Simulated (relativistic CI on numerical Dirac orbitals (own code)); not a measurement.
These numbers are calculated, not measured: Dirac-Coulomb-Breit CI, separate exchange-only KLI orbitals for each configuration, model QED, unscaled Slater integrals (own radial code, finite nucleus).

CI space (outside the closed core [Ne]): 3s2 3p6 3d6, 3s2 3p5 3d7, 3s2 3p4 3d8, 3s 3p6 3d7, 3p6 3d8, 3s 3p5 3d8, 3s2 3p6 3d5 4s, 3s2 3p6 3d5 4p, 3s2 3p4 3d7 4s, 3s2 3p6 3d5 4d, 3s2 3p5 3d6 4s, 3s2 3p6 3d5 4f, 3s2 3p4 3d7 4p, 3s2 3p6 3d4 4s2, 3s2 3p5 3d6 4p, 3s2 3p4 3d7 4d, 3s2 3p6 3d4 4s 4p, 3s 3p5 3d7 4s, 3s2 3p6 3d5 5s, 3s2 3p5 3d5 4s2, 3s 3p6 3d6 4s, 3s2 3p6 3d5 5p, 3s2 3p6 3d5 5f, 3p6 3d7 4s, 3s 3p6 3d6 4p, 3s 3p6 3d5 4s2, 3s2 3p6 3d5 6s, 3p6 3d7 4p, 3p6 3d6 4s2. Levels of other configurations are missing.

At this charge energies of transitions that change n are usually good to better than 1 %, and those within a shell (Δn = 0) to a few per cent.

Outline of the computed level scheme of Mt LXXXVI. Lowest level of each configuration: 3s2 3p6 3d6 3F_4 at 0.00 eV; 3s2 3p5 3d7 5G°_6 at 970.38 eV.

Some strong electric-dipole decays among the lowest 45 levels: 3s2 3p5 3d7 3D°_3 → 3s2 3p6 3d6 3F_4 (1.1e+13 s⁻¹); 3s2 3p5 3d7 3F°_4 → 3s2 3p6 3d6 3F_4 (9.2e+12 s⁻¹); 3s2 3p5 3d7 3P°_1 → 3s2 3p6 3d6 3P_2 (7.7e+12 s⁻¹); 3s2 3p5 3d7 3P°_2 → 3s2 3p6 3d6 3P_2 (5.0e+12 s⁻¹); 3s2 3p5 3d7 3P°_1 → 3s2 3p6 3d6 3P_0 (4.9e+12 s⁻¹); 3s2 3p5 3d7 1P°_1 → 3s2 3p6 3d6 3P_2 (4.1e+12 s⁻¹); 3s2 3p5 3d7 3D°_3 → 3s2 3p6 3d6 3P_2 (3.0e+12 s⁻¹); 3s2 3p5 3d7 3G°_5 → 3s2 3p6 3d6 3F_4 (1.7e+12 s⁻¹).

LS names give the leading component of a level, which can be under half, so a name can repeat, a term be missing and a line seem to break the LS rules.

Cost: the run behind this took 19 s on one thread (processor not recorded).
